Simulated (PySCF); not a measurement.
## [Ce(Cp)2]+ at several levels of theory

Computed with PySCF 2.14.0 (density fitting, no spin-orbit coupling) at the geometry relaxed with PBE:

```xyz
21
[Ce(Cp)2]+ (singlet in the valence; each metal's 4f electrons, 1 of them, lie in its core potential, out of spins and levels)
Ce    0.0991   -0.8733    0.0005
C    -0.0008    1.2540    1.6812
C    -1.1657    0.4852    1.9876
C    -0.7414   -0.7226    2.6273
C     0.6813   -0.7077    2.7005
C     1.1413    0.5121    2.1095
H     0.0111    2.2605    1.2436
H    -2.2066    0.8039    1.8326
H    -1.4009   -1.5026    3.0358
H     1.3119   -1.4724    3.1771
H     2.1857    0.8528    2.0594
C    -0.0315   -0.9241   -2.7696
C    -1.1760   -0.1874   -2.3337
C    -0.7229    1.0299   -1.7418
C     0.7067    1.0470   -1.8104
C     1.1296   -0.1578   -2.4515
H    -0.0465   -1.8806   -3.3116
H    -2.2261   -0.4814   -2.4781
H    -1.3609    1.8399   -1.3627
H     1.3576    1.8746   -1.4959
H     2.1674   -0.4254   -2.6999
```

| level | basis | state | HOMO (eV) | gap (eV) | charge on Ce1 (e) | population of f-type functions on Ce1 (polarisation alone where 4f lies in the core) | dipole about the centre of mass (D) | largest force component (eV/Å) |
| --- | --- | --- | --- | --- | --- | --- | --- | --- |
| PBE | Ce lcecp-1-SVP with ECP47, C def2-SVP, H def2-SVP | singlet | -9.84 | 3.01 | 0.91 | 0.04 | 3.13 | 0.01 |
| wB97X | the same | singlet | -12.91 | 8.80 | 1.14 | 0.05 | 3.76 | 0.63 |
| revPBE | the same | singlet | -9.77 | 3.07 | 0.94 | 0.04 | 3.15 | 0.19 |
| HF | the same | singlet | -12.60 | 9.19 | 1.43 | 0.04 | 3.97 | 0.71 |
| PBE | Ce lcecp-1-TZVP with ECP47, C def2-TZVP, H def2-TZVP | singlet | -9.76 | 3.00 | 1.27 | 0.06 | 3.11 | 0.33 |

In the lcecp rows the 4f levels are missing from HOMO and gap, and the state counts the valence alone.

Charges are Mulliken's, which hang on the basis. The relaxation used the grid (50, 194), these runs (75, 302) or, all-electron (x2c bases, spin-free X2C Hamiltonian), (99, 590).

Q: What does r2SCAN with Ce lcecp-1-SVP with ECP47, C def2-SVP, H def2-SVP give here?

A: state singlet, HOMO (eV) -10.01, gap (eV) 3.38, charge on Ce1 (e) 1.08, population of f-type functions on Ce1 (polarisation alone where 4f lies in the core) 0.04, dipole about the centre of mass (D) 3.41, largest force component (eV/Å) 0.22. Time: 74 s on 4 threads of Intel(R) Xeon(R) Processor, with other jobs on the host, from an already converged density.

In the first row's basis the gap widens with exact exchange: 3.0 to 3.4 eV for PBE, revPBE, r2SCAN (none); 8.8 to 9.2 eV for wB97X, Hartree–Fock (rising or full at long range).

No frequency check is given that shows the relaxed geometry to be a minimum, and it was reached by following one of several unstable modes of a saddle point. An lcecp potential fixes the number of 4f electrons, so in runs with it no electron can move into or out of that shell.
